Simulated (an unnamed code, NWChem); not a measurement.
# Ligand exchange: B(CH3)2(SH) + SiH3(InH2) → B(CH3)2(SiH3) + InH2(SH)

Species: B(CH3)2(SH), singlet; SiH3(InH2), singlet; B(CH3)2(SiH3), singlet; InH2(SH), singlet. The partners trade SH for SiH3: B–SH and In–SiH3 bonds give way to B–SiH3 and In–SH.

Shapes, held fixed at every level: PBE0-D4/def2-TZVP. Programs: the unnamed code. Electronic energies: no zero-point or thermal term.

(1) Estimate ΔE of this reaction.

Answers

(1) The highest level, CCSD(T)/def2-TZVPP, gives ΔE = +41.0 kJ/mol; the levels span +32.0 to +49.9. The column of differences is taken from that level and isn't an error. No measured value is set beside it here. For atoms past krypton def2 sets carry core potentials with scalar relativity. Correlated rows may include outer-core shells of In, which these sets cover unevenly.

```
                level                   kind  ΔE (kJ/mol)  less CCSD(T)/def2-TZVPP
          HF/def2-SVP           Hartree–Fock        +40.7                     -0.3
        HF/def2-TZVPP           Hartree–Fock        +32.0                     -9.0
  B3LYP-D4/def2-TZVPP          global hybrid        +38.4                     -2.6
r2SCAN0-D4/def2-TZVPP          global hybrid        +41.1                     +0.1
       MP2/def2-TZVPP    perturbation theory        +43.3                     +2.3
        CCSD/def2-SVP  coupled cluster or CI        +49.9                     +8.9
      CCSD/def2-TZVPP  coupled cluster or CI        +40.0                     -1.0
   CCSD(T)/def2-TZVPP  coupled cluster or CI        +41.0                      0.0
```

Timing: 20 timed runs behind this (inputs of 5 to 13 atoms), on 1 to 4 threads of Arm Neoverse V2 or Intel Xeon at 2.3 GHz (where recorded). For example: CCSD(T)/def2-SVP single point in the unnamed code (4 runs), 0.95 to 4.4 s each on 2 to 4 threads; PBE0-D4/def2-TZVP vibrational analysis in the unnamed code (3 runs), 27 s to 2.7 min each on 2 to 4 threads. Each time covers all that its run computed. Some hosts were shared, so the times are rough. The unnamed code was a development build.
